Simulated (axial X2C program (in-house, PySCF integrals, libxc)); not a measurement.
Worked dissociation energy of AcBr: PBE, without spin–orbit coupling

Calculated with an axial X2C code built on PySCF integrals. Spin-free means the one-electron spin-free X2C Hamiltonian. Basis: Ac dyall-cv3z [15s17p12d7f3g], Br dyall-cv3z [8s9p6d4f1g] (cores contracted in-house); Gaussian nuclei, density fitting, unrestricted open shells. Masses: Ac 227.028 u, Br 78.918 u.

Molecular state: M_S = 0, Λ = 0 (closed shell).

```
E(Ac) (2M_S = 1, M_L = 0) : -25712.198176 hartree
E(Br) (2M_S = 1, M_L = 0) : -2605.955962 hartree
E(AcBr) at Re             : -28318.333081 hartree
ωe                        : 203.4 cm⁻¹
ωexe                      : 0.418 cm⁻¹
```

Task: Work out De and D0.

Result: De = -25712.198176 + (-2605.955962) − (-28318.333081) = 0.17894 hartree = 4.869 eV. The zero-point energy is ωe/2 − ωexe/4 = 102 cm⁻¹ = 0.013 eV, so D0 = 4.857 eV.

Occupations by symmetry block were frozen at the best pattern of an incomplete PBE0 search. The closed shell is kept restricted, so the energy runs too high when the bond is stretched far. Dissociation energies refer to the lowest single-determinant-based atoms at the same level and basis. Spin-free De lacks the spin–orbit lowering of the heavy p-block atom, a tenth of an eV or more for 4p and 5p, up to an eV for 6p and one to two eV for 7p atoms, less what an open-shell molecule gains itself.

Each atomic determinant is the lowest at this level and need not be a pure term. Totals compare only within one Hamiltonian and basis.

The calculation behind this (2 atoms in its input) took 4.8 s of wall time on 2 threads of Arm Neoverse V2. The host was shared, so the time is rough.
